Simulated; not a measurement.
**CH2BrMgSi+: where a starting geometry ends**

The starting geometry of this gas-phase singlet was optimised with GFN2-xTB.

```xyz
6

C    -0.2553   -0.4026   -0.7015
Br    2.4839    4.1051   -3.1953
Mg    2.4066    3.0731   -1.1248
Si    0.8339    0.9690   -0.7981
H    -0.3429   -1.0158    0.1876
H    -0.8807   -0.7179   -1.5286
```

Q: Where would you expect an optimisation with B3LYP/6-31G* to take it?

A: It rearranges, giving a structure given below by its coordinates. Contacts that open: Mg3–Si4 (2.65 → 3.35 Å). Contacts that close: C1–Mg3 (4.40 → 2.20 Å).

The energy falls by 1.11 eV over 34 steps:

```
step  E − E(last) (eV)
   1             1.107
   5             0.992
   8             0.948
  12             0.907
  16             0.892
  19             0.867
  23             0.744
  27             0.078
  30             0.001
  34             0.000
```

Final geometry (Å):

```yaml
atoms:
  - { symbol: C, position_ang: [0.1428, 0.3274, -0.8543] }
  - { symbol: Br, position_ang: [3.0208, 3.3388, -2.5701] }
  - { symbol: Mg, position_ang: [1.5824, 1.7604, -1.7109] }
  - { symbol: Si, position_ang: [-1.2646, 1.0688, -0.0789] }
  - { symbol: H, position_ang: [0.8285, -0.2193, -0.1845] }
  - { symbol: H, position_ang: [-0.0644, -0.2653, -1.7619] }
```

Frequencies at the end are all real (lowest 41 cm⁻¹). Run with an electronic-structure code, 72 s on 2 threads of Arm Neoverse V2, on a shared host.
